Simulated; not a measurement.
The numbers below are computed, except where a source is named.
All-electron atom: the neptunium ion Np+ in [Rn] 5f4 6d0.5 7s1.5 (fractional occupations, a model configuration).

Level of theory: scalar-relativistic Kohn-Sham, r2SCAN, spin-polarised, spherical densities, finite nucleus; open shells are filled with parallel spins first (spin-orbit coupling, left out, can overturn this in heavy ions); meta-GGA in the generalised Kohn-Sham scheme; Fermi nuclear charge, rms radius 5.7436 fm (a radial shooting solver on a logarithmic mesh with Libxc functionals).

Energy parts (eV):
total: -782370.16
kinetic: 923086.93
electron-nucleus: -1982404.43
Hartree: 290042.83
exchange-correlation: -13095.49

Orbitals (lengths in bohr, moments of r in powers of bohr):
| orbital | occ. | eigenvalue (eV) | <r^4> |
|---|---|---|---|
| 1s up | 1 | -119164.9 | 1.852e-07 |
| 1s down | 1 | -119164.9 | 1.852e-07 |
| 2s up | 1 | -22417.74 | 0.00002521 |
| 2s down | 1 | -22417.74 | 0.00002521 |
| 2p up | 3 | -18564.52 | 0.00002319 |
| 2p down | 3 | -18564.51 | 0.00002319 |
| 3s up | 1 | -5701.816 | 0.0008867 |
| 3s down | 1 | -5701.269 | 0.0008866 |
| 3p up | 3 | -4631.127 | 0.001067 |
| 3p down | 3 | -4630.558 | 0.001067 |
| 3d up | 5 | -3712.700 | 0.0008268 |
| 3d down | 5 | -3712.266 | 0.0008266 |
| 4s up | 1 | -1477.124 | 0.01780 |
| 4s down | 1 | -1476.846 | 0.01781 |
| 4p up | 3 | -1126.207 | 0.02479 |
| 4p down | 3 | -1126.019 | 0.02480 |
| 4d up | 5 | -775.7545 | 0.03118 |
| 4d down | 5 | -775.5261 | 0.03115 |
| 4f up | 7 | -406.9711 | 0.03553 |
| 4f down | 7 | -406.5008 | 0.03542 |
| 5s up | 1 | -337.5831 | 0.3230 |
| 5s down | 1 | -335.9428 | 0.3195 |
| 5p up | 3 | -229.1617 | 0.5311 |
| 5p down | 3 | -226.8362 | 0.5247 |
| 5d up | 5 | -114.6852 | 1.084 |
| 5d down | 5 | -111.6956 | 1.077 |
| 6s up | 1 | -59.0103 | 7.653 |
| 6s down | 1 | -56.2464 | 8.012 |
| 6p up | 3 | -32.4262 | 18.42 |
| 6p down | 3 | -30.2830 | 19.27 |
| 5f up | 4 | -12.0647 | 12.02 |
| 7s up | 1 | -10.2511 | 314.6 |
| 5f down | 0 | -8.8980 | 15.20 |
| 7s down | 0.5 | -8.8710 | 412.5 |
| 6d up | 0.5 | -8.7860 | 144.7 |
| 6d down | 0 | -7.1164 | 184.7 |

The highest occupied level is 6d up at -8.786 eV. The configuration is held as typed, so some empty levels lie below it. The density falls to 0.001 e/bohr^3 at r = 4.87 bohr. The electron density at the nucleus is 7.464e+06 e/bohr^3 (large components only). The spin density at the nucleus is 111.6 e/bohr^3 (1s 0.6, 2s -0.7, 3s -14.0, 4s 18.6, 5s -63.7, 6s 51.1, 7s 119.7).

The run behind this took 0.31 s of wall time on one thread (processor not recorded).
